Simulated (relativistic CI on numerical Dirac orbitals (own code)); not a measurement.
## Cf XVII: q coefficients and field-shift factors

Computed by Dirac-Coulomb-Breit CI, orbitals from a KLI potential per configuration, derivatives by finite differences, unscaled Slater integrals, QED left out (own radial code, finite nucleus).

Configurations in the expansion (outside the closed core [Xe] 4f14 5d10): 5f2 6s2, 6s2 6p2, 5f 6s2 6p, 5f2 6s 6p, 5f4, 5f3 6s, 5f2 6p2, 5f 6s 6p2. Levels of other configurations are missing.

With x = (α/α₀)² − 1 an excitation energy changes as ω = ω₀ + qx; K = 2q/ω₀ is the relative enhancement. Terms are leading LS components, so labels can repeat. The field-shift factor is F = δν/δ⟨r²⟩ for the transition from the lowest level.

Lowest level 5f 6s2 6p 3G_3.

```
          Level  ω₀ (cm⁻¹)  q (cm⁻¹)      K  F (GHz/fm²)
 5f 6s2 6p 3F_2     3837.1    148800   77.5         -120
   6s2 6p2 3P_0     4063.0   -365100   -180          272
   5f2 6s2 3H_4     4444.8    418700    188         -342
   5f2 6s2 1G_4    19745.4    237400     24         -173
 5f 6s2 6p 3D_3    21768.5    135900   12.5        -86.3
   5f2 6s2 3F_2    22076.0    299800   27.2         -242
   5f2 6s2 3H_5    22700.8    450700   39.7         -348
   5f2 6s2 3F_3    32848.5    329000     20         -252
   5f2 6s2 3H_6    36766.5    459000     25         -343
   5f2 6s2 3F_4    38425.2    260400   13.6         -191
   5f2 6s2 1D_2    47500.6    443400   18.7         -343
   5f2 6s2 3F_4    49530.0    453500   18.3         -331
   5f2 6s2 3P_0    49872.5    379700   15.2         -306
   5f2 6s2 3P_1    55128.8    448300   16.3         -345
   5f2 6s2 1I_6    58412.2    456200   15.6         -343
   5f2 6s2 3P_2    69678.4    461300   13.2         -337
   5f2 6s2 1S_0   108919.9    445100   8.17         -330
5f2 6s 6p 5I°_4   201378.3    504700   5.01        -1880
5f2 6s 6p 5G°_2   210319.2    449200   4.27        -1850
   6s2 6p2 3P_1   210760.1   -111000  -1.05         73.7
 5f 6s2 6p 3F_3   211920.3    323700   3.06         -248
   6s2 6p2 1D_2   213891.4    102900  0.963        -83.9
5f2 6s 6p 5I°_5   217820.9    552400   5.07        -1910
```

At this charge transitions that keep the count of f electrons are usually good to a few per cent. Terms inside the open d or f shell come out 10 to 20 % too wide with unscaled integrals. Levels that differ in their count of f electrons can be misplaced by several ten thousand cm⁻¹, since the correlation energy of f electrons is missing or only estimated; rates across such gaps can be off by orders of magnitude.
